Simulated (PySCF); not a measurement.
Numbering as in the mapped SMILES `[CH3:1][N:2]([CH3:3])[SiH2:4][B:5]([F:6])[F:7]` (H(Xn): hydrogen on atom n).

Non-relativistic, gas phase, one conformer, equivalent nuclei averaged. PBE0-D3(BJ)/def2-SVP structure; shielding tensors at KT2/pcSseg-1 (GIAO); PySCF 2.14.0 with density-fitted response routines.

Chemical shifts δ = σref − σ; $^{13}$C (σ = 183.22 ppm) and $^{1}$H (σ = 31.18 ppm) and $^{29}$Si (σ = 361.05 ppm) against TMS; NH3 for $^{15}$N (σ = 264.30 ppm); BF3·OEt2 for $^{11}$B (σ = 99.90 ppm); $^{19}$F (σ = 138.57 ppm) vs CFCl3, all at this level.

```
      atoms    nucleus  count  δ (ppm)
        Si4  $^{29}$Si      1        ?
         N2   $^{15}$N      1     14.5
         B5   $^{11}$B      1     26.6
     H(Si4)    $^{1}$H      2     4.85
      C1/C3   $^{13}$C      2     42.7
      F6/F7   $^{19}$F      2        ?
H(C1)/H(C3)    $^{1}$H      6     2.61
```

Q: Fill in the missing shifts.

A: 
- Si4: -56.0 ppm, silicon bonded to B, N, 2 H
- F6/F7: -44.5 ppm, fluorine bonded to B

Shifts are as computed. Against solution values, carbons near 30 ppm lie about +2 ppm off and those near 130 ppm about -5 ppm. Of 1211 compounds with measured shifts, 218 miss one by over three times the rms of a fit or turn the order of signals round; such compounds aren't used in these exercises. Unscaled 19F shifts against computed CFCl3 carry errors that often reach 10 to 50 ppm. Experimental scales use liquid or dissolved standards, which lie at an offset from isolated NH3 (liquid NH3: subtract about 20 ppm).

The KT2/pcSseg-1 NMR shielding run behind this (15 atoms in its input) took 45 s of wall time on one thread of Arm Neoverse N1, with a peak memory of 0.67 GiB. The host was shared with other jobs, which can slow a run.
